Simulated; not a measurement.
Cu(py)(CF3) (C6H5CuF3N). Total charge 0; triplet. Geometry PBE-D4/def2-SVP, that of the neutral singlet; atoms count from 1.

```xyz
16

Cu   -1.787   -0.425   -0.024
N     0.080    0.022   -0.001
C     0.729    0.351   -1.144
C     2.087    0.681   -1.167
C     2.810    0.672    0.035
C     2.139    0.332    1.219
C     0.779    0.014    1.160
H     0.126    0.346   -2.066
H     2.567    0.941   -2.122
H     3.880    0.927    0.049
H     2.661    0.311    2.187
H     0.216   -0.258    2.067
C    -3.667   -0.879   -0.044
F    -4.505    0.205    0.098
F    -4.037   -1.747    0.962
F    -4.078   -1.493   -1.208
```

At PBE0-D4/def2-TZVP a singlet of charge 0 lies 3.50 eV below the triplet at the same geometry.

(1) Estimate the Mulliken populations from the PBE0/def2-TZVP orbitals of the program.

(2) Where does the spin sit?

(3) And the Mayer bond orders between bonded heavy atoms (over 0.3)?

Results:

(1) 
```json
{"atom": "Cu1", "charge (e)": "0.05", "spin (α − β)": "0.97", "d electrons": "9.51"}
{"atom": "N2", "charge (e)": "-0.01", "spin (α − β)": "0.23", "d electrons": "–"}
{"atom": "C3", "charge (e)": "-0.08", "spin (α − β)": "0.27", "d electrons": "–"}
{"atom": "C4", "charge (e)": "-0.13", "spin (α − β)": "-0.11", "d electrons": "–"}
{"atom": "C5", "charge (e)": "-0.21", "spin (α − β)": "0.49", "d electrons": "–"}
{"atom": "C6", "charge (e)": "-0.13", "spin (α − β)": "-0.11", "d electrons": "–"}
{"atom": "C7", "charge (e)": "-0.08", "spin (α − β)": "0.27", "d electrons": "–"}
{"atom": "H8", "charge (e)": "0.12", "spin (α − β)": "-0.02", "d electrons": "–"}
{"atom": "H9", "charge (e)": "0.12", "spin (α − β)": "0.00", "d electrons": "–"}
{"atom": "H10", "charge (e)": "0.11", "spin (α − β)": "-0.03", "d electrons": "–"}
{"atom": "H11", "charge (e)": "0.12", "spin (α − β)": "0.00", "d electrons": "–"}
{"atom": "H12", "charge (e)": "0.12", "spin (α − β)": "-0.02", "d electrons": "–"}
{"atom": "C13", "charge (e)": "0.50", "spin (α − β)": "0.00", "d electrons": "–"}
{"atom": "F14", "charge (e)": "-0.17", "spin (α − β)": "0.02", "d electrons": "–"}
{"atom": "F15", "charge (e)": "-0.17", "spin (α − β)": "0.02", "d electrons": "–"}
{"atom": "F16", "charge (e)": "-0.17", "spin (α − β)": "0.02", "d electrons": "–"}
```
Mulliken values and Mayer orders depend strongly on the basis.

(2) Summed by element: Cu 0.97, N 0.23, C 0.81, H -0.05, F 0.05, of 2 unpaired in all. Largest on single atoms: Cu1 0.97, C5 0.49, C7 0.27.

(3) Cu1–N2 0.86 (1.92 Å); Cu1–C13 0.77 (1.93 Å); N2–C3 1.12 (1.36 Å); N2–C7 1.12 (1.36 Å); C3–C4 1.61 (1.40 Å); C4–C5 1.32 (1.40 Å); C5–C6 1.32 (1.40 Å); C6–C7 1.61 (1.40 Å); C13–F14 1.10 (1.38 Å); C13–F15 1.08 (1.38 Å); C13–F16 1.09 (1.38 Å).
